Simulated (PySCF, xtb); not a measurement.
C4H10OSi, SMILES C1C(C)(C1)[SiH2]O. The values are those of a single conformer.

Harmonic wavenumbers (cm⁻¹) from xtb 6.7.1 with GFN2-xTB at its own minimum, in rising order: 44, 139, 166, 219, 268, 290, 336, 377, 518, 582, 606, 746, 772, 803, 806, 886, 901, 912, 932, 973, 1057, 1068, 1097, 1106, 1152, 1249, 1362, 1417, 1449, 1493, 1501, 1506, 2226, 2320, 3005, 3007, 3021, 3068, 3070, 3079, 3091, 3667.

What does PBE-D3(BJ)/def2-SVP (PySCF) give at its own minimum? (The exact figures need the calculation; the answer reports its results.)

69, 117, 201, 212, 255, 280, 323, 379, 551, 601, 710, 764, 802, 832, 846, 876, 882, 899, 923, 936, 996, 1025, 1044, 1065, 1129, 1225, 1272, 1346, 1385, 1409, 1420, 1434, 2118, 2186, 2953, 3038, 3043, 3045, 3047, 3130, 3140, 3760. Paired by order, the mean absolute difference is 42 cm⁻¹ and the zero-point energies are 80.5 and 79.6 kcal/mol.
